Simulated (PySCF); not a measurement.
## Configurations of AcS

Unrestricted PBE0; PySCF, spin-free X2C with a Gaussian nucleus, basis sets Ac ANO-RCC-VDZP, S ANO-RCC-VDZP. The search starts from ions with several 5f fillings and holds each by maximum overlap.

The lowest solution has 2Ms+1 = 2, about 0.1 5f electrons, near 2.49 Å.

Solutions at the starting distance of 2.466 Å, counted from the lowest; the search is not exhaustive:

```json
{"2Ms+1": "2", "5f population": "0.14", "E (eV)": "0.00", "⟨S²⟩": "0.75", "⟨Lz²⟩": "0.0", "μ (D)": "-7.31"}
{"2Ms+1": "2", "5f population": "0.14", "E (eV)": "1.13", "⟨S²⟩": "0.75", "⟨Lz²⟩": "4.0", "μ (D)": "-8.66"}
{"2Ms+1": "2", "5f population": "0.18", "E (eV)": "1.64", "⟨S²⟩": "0.76", "⟨Lz²⟩": "1.0", "μ (D)": "-5.88"}
{"2Ms+1": "4", "5f population": "0.14", "E (eV)": "2.94", "⟨S²⟩": "3.76", "⟨Lz²⟩": "4.0", "μ (D)": "-3.65"}
{"2Ms+1": "4", "5f population": "0.16", "E (eV)": "3.38", "⟨S²⟩": "3.76", "⟨Lz²⟩": "1.0", "μ (D)": "-1.10"}
```

Partly filled real f orbitals mix terms, so no term symbols are given. A positive dipole means Ac(−)S(+).

These are scalar-relativistic numbers at best; spin–orbit coupling would shift them, the dissociation energy most. Counting both spins, an empty level lies below a filled one in some of these solutions, because spin and occupation are held. The state is the lowest single determinant that the PBE0 search found; with open d or f shells the true ground state can be another one.

Time and hardware: the PySCF run behind this (2 atoms in its input) took 4.8 min of wall time on 2 threads of Arm Neoverse V2. The host was shared with other jobs, which can slow a run.
